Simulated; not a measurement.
All-electron atom: Pu28+ in [Kr] 4d10 4f14 5s2 5p4.

Method: Dirac Kohn-Sham, LDA (Slater exchange, Perdew-Wang correlation), spin-unpolarised, spherical densities, finite nucleus; open shells fill j = l - 1/2 first; Fermi nuclear charge, rms radius 5.8948 fm; computed with a radial shooting solver on a logarithmic mesh with Libxc functionals.

Energy parts (Ry):
total: -58658.9094
kinetic: 72693.5862
electron-nucleus: -148411.5395
Hartree: 17964.6783
exchange-correlation: -905.6343

Orbitals (lengths in bohr, moments of r in powers of bohr; <r^-3> diverges for s and p1/2):
orbital  occ.  eigenvalue (Ry)  <r^-3>      <r^2>
1s1/2       2        -9007.785       -  0.0002469
2s1/2       2        -1742.264       -   0.003620
2p1/2       2        -1685.842       -   0.002478
2p3/2       4        -1372.872   38220   0.003638
3s1/2       2        -483.7879       -    0.02339
3p1/2       2        -457.6208       -    0.02092
3p3/2       4        -384.9273    9591    0.02699
3d3/2       4        -342.9585    1714    0.02016
3d5/2       6        -328.3417    1302    0.02177
4s1/2       2        -164.1310       -     0.1068
4p1/2       2        -152.1461       -     0.1059
4p3/2       4        -132.6530    2611     0.1318
4d3/2       4        -113.4117   442.7     0.1292
4d5/2       6        -109.8026   327.7     0.1371
4f5/2       6        -84.49653   83.44     0.1252
4f7/2       8        -83.51389   77.99     0.1288
5s1/2       2        -74.30422       -     0.4014
5p1/2       2        -69.21022       -     0.4199
5p3/2       2        -63.30291   817.4     0.4978

The highest occupied level is 5p3/2 at -861.28 eV. For comparison, the ionisation energy in NIST's Atomic Spectra Database is 890 eV (theoretical). In exact Kohn-Sham theory the highest level is minus the ionisation energy; the functional's error, spin-orbit coupling or QED terms that a run lacks, the filling of open shells and the uncertainty of a tabulated value can all part the two. The density falls to 0.001 e/bohr^3 at r = 1.44 bohr. The electron density at the nucleus is 7.215e+06 e/bohr^3.

Beside tabulated values, note that spin-unpolarised runs miss the spin-polarisation part of the exchange energy of open shells.

The calculation behind this took 0.12 s of wall time on one thread (processor not recorded).
